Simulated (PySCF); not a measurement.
Level of theory: PBE-D3(BJ)/def2-TZVP // PBE-D3(BJ)/def2-SVP run with PySCF. Gas-phase values, no solvent. One relaxed conformer stands for a flexible species; it need not be the lowest. 

Reference species: [Y(CH3)2(Br)] (neutral, multiplicity 1).

- charge on the central atom (Mulliken): 1.23 e
- HOMO–LUMO gap: 2.78 eV

Changed species: [Y(Br)3] (3 of 3 CH3 replaced by Br; the reference has 1 of 3 CH3 replaced by Br).

**Question.** What does the change do to the charge on the central atom (Mulliken) and HOMO–LUMO gap?

**Answer.** the charge on the central atom (Mulliken) falls by 0.06 e, to 1.17 e; the HOMO–LUMO gap rises by 0.74 eV, to 3.52 eV.
